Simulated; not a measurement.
Reaction (ligand exchange at the Al–C bond): `CB[CH2][AlH2]` + `O[SiH](O)O` → `O[SiH](O)[O][AlH2]` + `CBC`

Computed with an electronic-structure code on PBE0-D4/def2-TZVP structures; ΔE is electronic, products minus reactants. CCSD(T)/CBS is the MP2 limit (def2-TZVPP, def2-QZVPP) plus CCSD(T) − MP2 in def2-TZVPP, frozen cores. One conformer a species, not always the lowest.

Problem. Is it downhill or uphill in electronic energy at CCSD(T)/CBS, and by how much? (Estimate.)

Solution. Computed: Downhill: ΔE = -31.6 kcal/mol.

Problem. What do these levels give: MP2/def2-TZVPP, SCS-MP2/def2-TZVPP, CCSD/def2-TZVPP, CCSD(T)/def2-TZVPP, MP2/def2-QZVPP, MP2/CBS(def2)? (Best estimate.)

Solution. Computed: MP2/def2-TZVPP -31.7, SCS-MP2/def2-TZVPP -33.1, CCSD/def2-TZVPP -32.7, CCSD(T)/def2-TZVPP -31.6, MP2/def2-QZVPP -31.8, MP2/CBS(def2) -31.7 kcal/mol.

Largest T1 diagnostic among the species: 0.012.

In def2-TZVPP, CCSD(T) changes the Hartree–Fock value by +6.0 kcal/mol (the triples alone add +1.0 kcal/mol) and MP2 changes it by +6.0 kcal/mol. From PBE to PBE0 (25 % exact exchange), in def2-TZVPP and without D4, ΔE moves by −1.2 kcal/mol.

Wall times of runs on species here (8 to 12 atoms): PBE0-D4/def2-TZVPP single point (4 runs), 2.7 to 3.4 s each on 2 to 4 threads; PBE0-D4/def2-TZVP vibrational analysis (3 runs), 88 s to 2.7 min each on 2 threads. They ran on AMD EPYC 7B13 or Arm Neoverse V1 (where recorded). Some hosts were shared with other jobs. The program was a development build.
